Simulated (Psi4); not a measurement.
acetic acid (C2H4O2), singlet, geometry from GFN2-xTB. Base run: MP2/cc-pVDZ run with Psi4 1.11.

The Psi4 input:
```
memory 2 GB

molecule mol {
0 1
C    -0.003156    0.154997    0.002117
O     0.170393    1.342425    0.016910
O    -1.227534   -0.392074    0.003551
H    -1.907442    0.299436    0.017794
C     1.070407   -0.894122   -0.019796
H     2.047702   -0.422619   -0.020470
H     0.963023   -1.534326    0.852362
H     0.950339   -1.510550   -0.907294
}

set {
  basis cc-pvdz
  reference rhf
  freeze_core true
}

energy('mp2')
print_variables()
```

The base run was repeated with changes; each row names its change, and settings that it needs were set with it.

```json
[
 {"change": "base", "basis functions": "76", "E (Eh)": "-228.46960", "MP2 correlation (Eh)": "-0.63689"},
 {"change": "basis = STO-3G", "basis functions": "24", "E (Eh)": "-225.00407", "MP2 correlation (Eh)": "-0.19910"},
 {"change": "basis = 6-31G", "basis functions": "44", "E (Eh)": "-228.12330", "MP2 correlation (Eh)": "-0.42360"},
 {"change": "basis = 6-31G*", "basis functions": "68", "E (Eh)": "-228.41675", "MP2 correlation (Eh)": "-0.60747"},
 {"change": "basis = pcseg-1", "basis functions": "76", "E (Eh)": "-228.39342", "MP2 correlation (Eh)": "-0.63982"},
 {"change": "basis = 6-31+G*", "basis functions": "84", "E (Eh)": "-228.43352", "MP2 correlation (Eh)": "-0.61674"},
 {"change": "basis = 6-311G**", "basis functions": "96", "E (Eh)": "-228.55547", "MP2 correlation (Eh)": "-0.67923"},
 {"change": "basis = aug-cc-pVDZ", "basis functions": "128", "E (Eh)": "-228.52191", "MP2 correlation (Eh)": "-0.67213"},
 {"change": "basis = aug-pcseg-1", "basis functions": "128", "E (Eh)": "-228.43367", "MP2 correlation (Eh)": "-0.66199"},
 {"change": "basis = 6-311+G(2d,p)", "basis functions": "132", "E (Eh)": "-228.61513", "MP2 correlation (Eh)": "-0.72613"},
 {"change": "basis = cc-pVTZ", "basis functions": "176", "E (Eh)": "-228.70257", "MP2 correlation (Eh)": "-0.79954"},
 {"change": "basis = def2-TZVPP", "basis functions": "180", "E (Eh)": "-228.70975", "MP2 correlation (Eh)": "-0.79654"},
 {"change": "basis = aug-cc-pVTZ", "basis functions": "276", "E (Eh)": "-228.72149", "MP2 correlation (Eh)": "-0.81495"}
]
```

Totals compare only among sets that treat the same electrons; sets with core potentials leave the core out.
